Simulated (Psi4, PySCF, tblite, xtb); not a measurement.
Interaction energy of C2H2 ··· F2 (SMILES C#C and FF). Monomers: optimised at B3LYP-D3(BJ) (def2-TZVP), held rigid. Orientation: lowest of the rigid-body minima from ten starts at GFN2-xTB. Only R, the distance of the centres of mass, is varied, so the lowest point isn't the relaxed dimer.

Methods: RHF/STO-3G = restricted Hartree-Fock/STO-3G, no counterpoise correction run with PySCF; GFN2-xTB (tblite); GFN1-xTB (xtb); SAPT0/jun-cc-pVDZ, frozen core (Psi4).

Interaction energies in kcal/mol; the last columns give the difference from SAPT0:

```json
[
 {"R / Å": "2.58", "RHF/STO-3G": "3.90", "GFN2-xTB": "1.92", "GFN1-xTB": "2.04", "SAPT0/jun-cc-pVDZ": "6.65", "RHF/STO-3G − SAPT0/jun-cc-pVDZ": "-2.75", "GFN2-xTB − SAPT0/jun-cc-pVDZ": "-4.73", "GFN1-xTB − SAPT0/jun-cc-pVDZ": "-4.61"},
 {"R / Å": "2.84", "RHF/STO-3G": "1.10", "GFN2-xTB": "-0.25", "GFN1-xTB": "0.34", "SAPT0/jun-cc-pVDZ": "2.46", "RHF/STO-3G − SAPT0/jun-cc-pVDZ": "-1.37", "GFN2-xTB − SAPT0/jun-cc-pVDZ": "-2.71", "GFN1-xTB − SAPT0/jun-cc-pVDZ": "-2.12"},
 {"R / Å": "3.04", "RHF/STO-3G": "0.37", "GFN2-xTB": "-0.70", "GFN1-xTB": "-0.06", "SAPT0/jun-cc-pVDZ": "1.08", "RHF/STO-3G − SAPT0/jun-cc-pVDZ": "-0.71", "GFN2-xTB − SAPT0/jun-cc-pVDZ": "-1.78", "GFN1-xTB − SAPT0/jun-cc-pVDZ": "-1.14"},
 {"R / Å": "3.21", "RHF/STO-3G": "0.13", "GFN2-xTB": "-0.77", "GFN1-xTB": "-0.18", "SAPT0/jun-cc-pVDZ": "0.49", "RHF/STO-3G − SAPT0/jun-cc-pVDZ": "-0.36", "GFN2-xTB − SAPT0/jun-cc-pVDZ": "-1.27", "GFN1-xTB − SAPT0/jun-cc-pVDZ": "-0.67"},
 {"R / Å": "3.45", "RHF/STO-3G": "0.02", "GFN2-xTB": "-0.71", "GFN1-xTB": "-0.22", "SAPT0/jun-cc-pVDZ": "0.11", "RHF/STO-3G − SAPT0/jun-cc-pVDZ": "-0.09", "GFN2-xTB − SAPT0/jun-cc-pVDZ": "-0.82", "GFN1-xTB − SAPT0/jun-cc-pVDZ": "-0.33"},
 {"R / Å": "3.62", "RHF/STO-3G": "0.00", "GFN2-xTB": "-0.63", "GFN1-xTB": "-0.21", "SAPT0/jun-cc-pVDZ": "0.00", "RHF/STO-3G − SAPT0/jun-cc-pVDZ": "0.00", "GFN2-xTB − SAPT0/jun-cc-pVDZ": "-0.63", "GFN1-xTB − SAPT0/jun-cc-pVDZ": "-0.21"},
 {"R / Å": "3.88", "RHF/STO-3G": "-0.01", "GFN2-xTB": "-0.50", "GFN1-xTB": "-0.18", "SAPT0/jun-cc-pVDZ": "-0.06", "RHF/STO-3G − SAPT0/jun-cc-pVDZ": "0.06", "GFN2-xTB − SAPT0/jun-cc-pVDZ": "-0.44", "GFN1-xTB − SAPT0/jun-cc-pVDZ": "-0.12"},
 {"R / Å": "4.21", "RHF/STO-3G": "0.00", "GFN2-xTB": "-0.36", "GFN1-xTB": "-0.14", "SAPT0/jun-cc-pVDZ": "-0.07", "RHF/STO-3G − SAPT0/jun-cc-pVDZ": "0.07", "GFN2-xTB − SAPT0/jun-cc-pVDZ": "-0.30", "GFN1-xTB − SAPT0/jun-cc-pVDZ": "-0.07"},
 {"R / Å": "4.68", "RHF/STO-3G": "0.00", "GFN2-xTB": "-0.23", "GFN1-xTB": "-0.09", "SAPT0/jun-cc-pVDZ": "-0.04", "RHF/STO-3G − SAPT0/jun-cc-pVDZ": "0.04", "GFN2-xTB − SAPT0/jun-cc-pVDZ": "-0.18", "GFN1-xTB − SAPT0/jun-cc-pVDZ": "-0.05"},
 {"R / Å": "5.44", "RHF/STO-3G": "0.00", "GFN2-xTB": "-0.10", "GFN1-xTB": "-0.04", "SAPT0/jun-cc-pVDZ": "-0.02", "RHF/STO-3G − SAPT0/jun-cc-pVDZ": "0.02", "GFN2-xTB − SAPT0/jun-cc-pVDZ": "-0.09", "GFN1-xTB − SAPT0/jun-cc-pVDZ": "-0.03"},
 {"R / Å": "6.44", "RHF/STO-3G": "0.00", "GFN2-xTB": "-0.04", "GFN1-xTB": "-0.02", "SAPT0/jun-cc-pVDZ": "0.00", "RHF/STO-3G − SAPT0/jun-cc-pVDZ": "0.00", "GFN2-xTB − SAPT0/jun-cc-pVDZ": "-0.04", "GFN1-xTB − SAPT0/jun-cc-pVDZ": "-0.01"},
 {"R / Å": "7.67", "RHF/STO-3G": "0.00", "GFN2-xTB": "-0.01", "GFN1-xTB": "-0.01", "SAPT0/jun-cc-pVDZ": "0.00", "RHF/STO-3G − SAPT0/jun-cc-pVDZ": "0.00", "GFN2-xTB − SAPT0/jun-cc-pVDZ": "-0.01", "GFN1-xTB − SAPT0/jun-cc-pVDZ": "-0.01"}
]
```

RHF/STO-3G is furthest from SAPT0/jun-cc-pVDZ at 2.58 (-2.75 kcal/mol, below); its mean absolute difference over the points is 0.46 kcal/mol.

GFN2-xTB is furthest from SAPT0/jun-cc-pVDZ at 2.58 (-4.73 kcal/mol, below); its mean absolute difference over the points is 1.08 kcal/mol.

GFN1-xTB is furthest from SAPT0/jun-cc-pVDZ at 2.58 (-4.61 kcal/mol, below); its mean absolute difference over the points is 0.78 kcal/mol.
